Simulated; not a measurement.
```yaml
crystal:
  periodic: [false, false, false]
  atoms:
    - {symbol: Si, position_ang: [-0.919235, -1.578705, 0.185225]}
    - {symbol: F, position_ang: [-2.069183, -2.696399, 0.365318]}
    - {symbol: C, position_ang: [0.215148, -1.407150, 1.623721]}
    - {symbol: Si, position_ang: [1.296924, 0.118844, 1.421928]}
    - {symbol: F, position_ang: [2.329728, 0.220396, 2.657233]}
    - {symbol: C, position_ang: [2.176576, 0.054849, -0.220831]}
    - {symbol: Si, position_ang: [0.988720, -0.061573, -1.653527]}
    - {symbol: F, position_ang: [1.755480, -0.117745, -3.071933]}
    - {symbol: C, position_ang: [-0.092256, -1.588855, -1.458044]}
    - {symbol: C, position_ang: [-0.186194, 1.408238, -1.626778]}
    - {symbol: Si, position_ang: [-1.015500, 1.529938, 0.011263]}
    - {symbol: F, position_ang: [-2.232646, 2.587875, 0.071477]}
    - {symbol: C, position_ang: [-2.230668, -0.055852, 0.225236]}
    - {symbol: C, position_ang: [0.123346, 1.589028, 1.455041]}
    - {symbol: H, position_ang: [0.842633, -2.318528, 1.651266]}
    - {symbol: H, position_ang: [-0.340920, -1.367829, 2.575781]}
    - {symbol: H, position_ang: [2.806274, 0.955427, -0.335660]}
    - {symbol: H, position_ang: [2.861164, -0.812167, -0.238860]}
    - {symbol: H, position_ang: [-0.825328, -1.657397, -2.279748]}
    - {symbol: H, position_ang: [0.530224, -2.503174, -1.500984]}
    - {symbol: H, position_ang: [0.377155, 2.349435, -1.774416]}
    - {symbol: H, position_ang: [-0.919269, 1.337638, -2.448260]}
    - {symbol: H, position_ang: [-2.777831, -0.020636, 1.181684]}
    - {symbol: H, position_ang: [-2.956693, -0.122965, -0.601636]}
    - {symbol: H, position_ang: [0.694927, 2.533799, 1.378092]}
    - {symbol: H, position_ang: [-0.432618, 1.623519, 2.407412]}
basis:
  gaussian: {orbitals: def2-TZVP, initial_orbitals: start.molden}
total_charge: 1
magnetization: {spin_polarized: true, initial_magnetization: 1}
hamiltonian: {xc: pbe0, dispersion: d4}
scf: {omitted_lower_state_checks: [starts]}
output: {orbitals: {seedname: orbitals}}
```

The file start.molden holds the orbitals of an earlier run on this structure, at another level or in another basis.

```sh
$ dft run in.yaml --threads 4 --pin off --events-out ev --progress --plain --max-ram 6963MiB
```

Task: Does this run fit into the memory that it is given?

Result: No. It has 530 basis functions, and the program plans for 10 GiB where 7 GiB are given.

The PBE0-D4/def2-TZVP single point behind this (26 atoms in its input) lasted 17 s of wall time on 4 threads of Arm Neoverse V2. The host was shared, and the program was a development build.
